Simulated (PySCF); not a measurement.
Isomers of H3B2N. All species are isolated molecules in the gas phase. One relaxed conformer stands for each flexible species; it need not be the lowest. Strings in code marks are SMILES.

The S1 excitation (TDA) from two functionals at the same geometries (CAM-B3LYP-D3(BJ)/def2-TZVP), both in PySCF: PBE-D3(BJ)/def2-TZVP and CAM-B3LYP-D3(BJ)/def2-TZVP. Excitations are Tamm–Dancoff values on a coarser integration grid. The basis has no diffuse functions, so Rydberg states are missing or too high. All species were run as closed-shell singlets. For `B=BN`, whose two B–B π levels lie close together, a triplet is probably the ground state, so its excitation starts from a singlet that is likely not the ground state.

| species | PBE-D3(BJ)/def2-TZVP (eV) |
|---|---|
| `B=BN` | 0.51 |
| `N(B)=B` | 4.04 |
| `N=BB` | 3.49 |

Q: What does CAM-B3LYP-D3(BJ)/def2-TZVP give for each?

A: 
- `B=BN`: 0.37
- `N(B)=B`: 4.47
- `N=BB`: 4.38
Over these rows, drawn at random from the members with no instability flagged (it was tested for open shells, ions and some series alone), PBE minus CAM-B3LYP-D3(BJ): mean -0.39 eV, from -0.89 eV to +0.14 eV.
